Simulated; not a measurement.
Th29+, 61 electrons, occupied as [Kr] 4d10 4f14 5s1 (the NIST ground configuration).

Method: non-relativistic Kohn-Sham, LB94 model potential, spin-polarised, spherical densities, point nucleus; open shells are filled with parallel spins first (spin-orbit coupling, left out, can overturn this in heavy ions); relativity is left out, which matters for an element this heavy; computed with a radial shooting solver on a logarithmic mesh with Libxc functionals.

Energy parts (hartree):
| part | energy |
|---|---|
| kinetic | 24026.6068 |
| electron-nucleus | -55144.1668 |
| Hartree | 7506.0627 |
(The LB94 potential has no energy functional, so no total or exchange-correlation energy is given.)

Orbitals (lengths in bohr, moments of r in powers of bohr; <r^-3> diverges for s and p1/2; r(max) is where P^2 peaks):
| orbital | occ. | eigenvalue (hartree) | r(max) | <r> | <r^-3> |
|---|---|---|---|---|---|
| 1s up | 1 | -3565.144 | 0.01116 | 0.01679 | - |
| 1s down | 1 | -3565.125 | 0.01116 | 0.01679 | - |
| 2s up | 1 | -640.3280 | 0.06036 | 0.07030 | - |
| 2s down | 1 | -640.3190 | 0.06036 | 0.07030 | - |
| 2p up | 3 | -620.3896 | 0.04671 | 0.05927 | 26400 |
| 2p down | 3 | -620.3826 | 0.04671 | 0.05927 | 26400 |
| 3s up | 1 | -181.7478 | 0.1633 | 0.1751 | - |
| 3s down | 1 | -181.7398 | 0.1633 | 0.1751 | - |
| 3p up | 3 | -171.9695 | 0.1530 | 0.1660 | 5962 |
| 3p down | 3 | -171.9623 | 0.1530 | 0.1660 | 5962 |
| 3d up | 5 | -153.6755 | 0.1192 | 0.1439 | 1084 |
| 3d down | 5 | -153.6691 | 0.1192 | 0.1439 | 1084 |
| 4s down | 1 | -65.94077 | 0.3563 | 0.3733 | - |
| 4s up | 1 | -65.93797 | 0.3562 | 0.3730 | - |
| 4p down | 3 | -61.43933 | 0.3529 | 0.3724 | 1539 |
| 4p up | 3 | -61.43488 | 0.3528 | 0.3721 | 1541 |
| 4d down | 5 | -53.06006 | 0.3400 | 0.3676 | 258.5 |
| 4d up | 5 | -53.05344 | 0.3399 | 0.3673 | 258.9 |
| 4f down | 7 | -41.50615 | 0.2870 | 0.3512 | 67.02 |
| 4f up | 7 | -41.49900 | 0.2870 | 0.3507 | 67.16 |
| 5s down | 0 | -33.39010 | 0.6940 | 0.6960 | - |
| 5s up | 1 | -33.29523 | 0.6939 | 0.6965 | - |

The highest occupied level is 5s up at -906.01 eV. The configuration is held as typed, so some empty levels lie below it. The electron density at the nucleus is 5.257e+05 e/bohr^3. The density falls to 0.001 e/bohr^3 at r = 1.38 bohr. For comparison, the ionisation energy in NIST's Atomic Spectra Database is 1010 eV (theoretical). In exact Kohn-Sham theory the highest level is minus the ionisation energy, but local and semilocal functionals leave it too shallow, through self-interaction and a potential that decays too fast; potentials with the right tail come closer. The spin density at the nucleus is 541.7 e/bohr^3 (1s 1.6, 2s 0.3, 3s 0.2, 4s 2.3, 5s 537.4).

Run time: the run behind this took 0.19 s (wall time) on one thread (processor not recorded).
